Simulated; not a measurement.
Relaxing a trial structure of C2H8BMgS+

The starting geometry of this gas-phase singlet was optimised with GFN2-xTB.

| atom | x (Å) | y (Å) | z (Å) |
| --- | --- | --- | --- |
| C | -1.2782 | 2.3271 | 0.9951 |
| C | 0.1308 | 2.0790 | 0.4150 |
| B | 0.1788 | 0.6375 | -0.2198 |
| Mg | -1.9347 | -0.3488 | 0.5298 |
| S | 0.5724 | -0.7796 | 0.7682 |
| H | -1.4870 | 1.6569 | 1.8552 |
| H | -2.0519 | 2.2126 | 0.2141 |
| H | -1.3469 | 3.3489 | 1.3659 |
| H | 0.3202 | 2.8586 | -0.3279 |
| H | 0.8611 | 2.2262 | 1.2187 |
| H | -0.1614 | 0.4178 | -1.3321 |
| H | 0.9581 | -0.1637 | 1.8971 |
| H | -3.3394 | -0.9609 | 0.3253 |

Predict what becomes of its bonds when it is optimised with PBE0-D3(BJ)/def2-SVP.

A bond breaks, giving a structure given below by its coordinates. Contacts that open: B3–Mg4 (2.45 → 3.62 Å).

The energy falls by 0.49 eV over 47 steps:

| step | E − E(last) (eV) |
| --- | --- |
| 1 | 0.491 |
| 6 | 0.095 |
| 11 | 0.072 |
| 16 | 0.053 |
| 21 | 0.033 |
| 27 | 0.029 |
| 32 | 0.021 |
| 37 | 0.002 |
| 42 | 0.000 |
| 47 | 0.000 |

Final geometry (Å):

```yaml
atoms:
  - { symbol: C, position_ang: [-0.8628, 3.3885, 0.7038] }
  - { symbol: C, position_ang: [0.0450, 2.1575, 0.7212] }
  - { symbol: B, position_ang: [-0.4778, 0.9158, -0.0167] }
  - { symbol: Mg, position_ang: [-1.8434, -2.3813, 0.5890] }
  - { symbol: S, position_ang: [0.1093, -0.7998, 0.3926] }
  - { symbol: H, position_ang: [-1.7587, 3.2324, 1.3219] }
  - { symbol: H, position_ang: [-1.1958, 3.6311, -0.3156] }
  - { symbol: H, position_ang: [-0.3362, 4.2666, 1.1020] }
  - { symbol: H, position_ang: [0.9602, 2.3705, 0.1160] }
  - { symbol: H, position_ang: [0.4334, 1.9412, 1.7304] }
  - { symbol: H, position_ang: [-1.1986, 0.8974, -0.9815] }
  - { symbol: H, position_ang: [0.6677, -0.6703, 1.6212] }
  - { symbol: H, position_ang: [-3.1206, -3.4381, 0.7201] }
```

No frequencies were run, so the end isn't proven a minimum. Run with an electronic-structure code, 110 s on 2 threads of Arm Neoverse V2 (shared host).
